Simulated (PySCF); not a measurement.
Unrelated species, one level of theory. Computed, not measured: TDDFT wB97X-D/def2-SVPD, vertical, gas phase, core orbitals frozen in the response (PySCF). Geometries: GFN2-xTB; one conformer of each isolated species. Triplets are in the Tamm–Dancoff approximation. Ions are computed without counter-ions or solvent.

Question: Rank by computed S1–T1 gap, highest first.
A. `CC(C)PCP`
B. `N#Cc1cccc2[n-]nnc12`
C. `OC[C@H](F)C(F)F`
D. `COC(=O)c1ccco1`
E. `[H]/N=C(/C=C)S(C)(=O)=O`

Answer: D (1.84 eV), B (1.03 eV), A (0.83 eV), E (0.69 eV), C (0.30 eV).

| SMILES | S1−T1 (eV) | S1 (eV) | T1 (eV) | S1 mainly | T1 mainly | f(S1) |
| --- | --- | --- | --- | --- | --- | --- |
| COC(=O)c1ccco1 | 1.84 | 5.36 | 3.53 | H→L (97%) | H→L (92%) | 0.403 |
| N#Cc1cccc2[n-]nnc12 | 1.03 | 4.07 | 3.04 | H→L (94%) | H→L (92%) | 0.120 |
| CC(C)PCP | 0.83 | 6.35 | 5.51 | H→L (62%) | H→L (49%) | 0.030 |
| [H]/N=C(/C=C)S(C)(=O)=O | 0.69 | 4.32 | 3.63 | H→L (93%) | H-1→L (91%) | 0.000 |
| OC[C@H](F)C(F)F | 0.30 | 7.71 | 7.41 | H→L (88%) | H→L (83%) | 0.013 |

H and L stand for HOMO and LUMO. For `[H]/N=C(/C=C)S(C)(=O)=O` the leading configurations of S1 and T1 differ. Singlets come from full response and triplets from the Tamm–Dancoff approximation.

Run times: 5 timed runs behind this (TDDFT wB97X-D/def2-SVPD; inputs of 12 to 18 atoms) took 31 to 72 s of wall time each (median 61 s), on one thread of Arm Neoverse N1 or Arm Neoverse V1 (where recorded). Some hosts were shared with other jobs.
